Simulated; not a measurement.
An input meant for the cluster Ge3⁻ (charge -1, doublet).

```yaml
crystal:
  periodic: [false, false, false]
  atoms:
    - {symbol: Ge, position_ang: [0.067602, -0.263605, 1.443452]}
    - {symbol: Ge, position_ang: [0.397490, -0.983488, -0.821295]}
    - {symbol: Ge, position_ang: [-0.465092, 1.247092, -0.622167]}
basis:
  gaussian: {orbitals: aug-pcseg-2}
total_charge: -1
magnetization: {spin_polarized: true, initial_magnetization: 5}
hamiltonian: {xc: {name: PBE0}, dispersion: d4}
scf: {lower_state_search: light}
```

```sh
$ dft run in.yaml --threads 4 --pin off --events-out ev --progress --plain --max-ram 3916MiB
```

Shortened log:

```
Functional definition: PBE0
  name "PBE0"
  cite "Adamo & Barone, J. Chem. Phys. 110, 6158 (1999) doi:10.1063/1.478522"
  cite "Perdew, Burke & Ernzerhof, Phys. Rev. Lett. 77, 3865 (1996) doi:10.1103/PhysRevLett.77.3865"
  parent pbe
  parameter a = 0.25
  parameter kappa = 0.804
  parameter beta = 0.06672455060314922
  exchange = (1 - a)*pbe_x(kappa = kappa, mu = beta*pi^2/3) + a*exact_x
  correlation = pbe_c(beta = beta)
1172 factors; integrals over basis functions are off by at most 7.5e-4 eV
mean field evaluation 1: about -169533.8308 eV, gradient 1.5e1 eV
mean field evaluation 2: about -169534.0446 eV, gradient 1.2e1 eV
mean field evaluation 4: about -169534.3327 eV, gradient 9.1e-1 eV
mean field evaluation 8: about -169534.3636 eV, gradient 3.3e-2 eV
mean field evaluation 16: about -169534.3636 eV, gradient 1.0e-4 eV
mean field evaluation 32: about -169534.7687 eV, gradient 6.4e-2 eV
mean field -169534.76880031 eV, -6230.2878386176 hartree, gradient 1.4e-5 eV, S^2 8.757848; 6 other end points of the search recorded, 0 dependent functions left out
reference -169534.76884277 eV, -6230.2878401783 hartree; 51, 46 occupied and 126, 131 virtual orbitals, 1172 factors
Total energy: -169534.88876068 eV, -6230.2922470799 hartree
```

Question: Something in this input is off. What?

Answer: The spin is set far too high (5 unpaired electrons typed, 1 in the doublet as meant). The calculation finished and met its thresholds. The result belongs to that input, not to the species as meant.

Cost: the calculation behind this (3 atoms in its input) needed 23 s of wall time on 4 threads of Arm Neoverse V1. The host was shared with other jobs. The program was a development build.
